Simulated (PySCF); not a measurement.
Input for PySCF:
```python
from pyscf import gto, scf, dft, solvent

mol = gto.M(
    atom='''
B     0.229846    0.258991    0.439586
C     0.116087   -1.078031    1.266453
H     0.606914   -1.901640    0.749876
H    -0.927133   -1.376273    1.366166
H     0.536474   -1.017398    2.267414
C     0.866058    1.539775    1.107928
H     1.901717    1.344890    1.385641
H     0.355724    1.788316    2.037717
H     0.857379    2.426077    0.477789
C    -0.287133    0.349405   -1.053583
C    -0.855222   -0.923340   -1.682296
H     0.526805    0.717094   -1.687149
H    -1.051358    1.132484   -1.104911
H    -1.705133   -1.288211   -1.110288
H    -0.101949   -1.707474   -1.708211
H    -1.187406   -0.739667   -2.702983
''',
    basis='6-31g',
    charge=0,
    spin=0,
    verbose=3,
)

mf = dft.RKS(mol)
mf.xc = 'b3lyp'
mf.kernel()
```

Q: What is the computed total energy (PySCF with B3LYP/6-31G)?

A: -183.8812 Eh

Q: Predict the dipole moment from B3LYP/6-31G.

A: 0.06 D

Q: What HOMO-LUMO gap does B3LYP/6-31G give?

A: 7.68 eV

Q: What is the computed nuclear repulsion energy (B3LYP/6-31G)?

A: 167.1078 Eh

Q: What Mulliken (on the basis functions themselves) charges in atom order does B3LYP/6-31G give?

A: B1 0.60, C2 -0.61, H3 0.14, H4 0.14, H5 0.13, C6 -0.62, H7 0.14, H8 0.14, H9 0.13, C10 -0.43, C11 -0.40, H12 0.13, H13 0.14, H14 0.13, H15 0.13, H16 0.12

Q: Estimate the number of basis functions that B3LYP/6-31G returns for this input.

A: 67
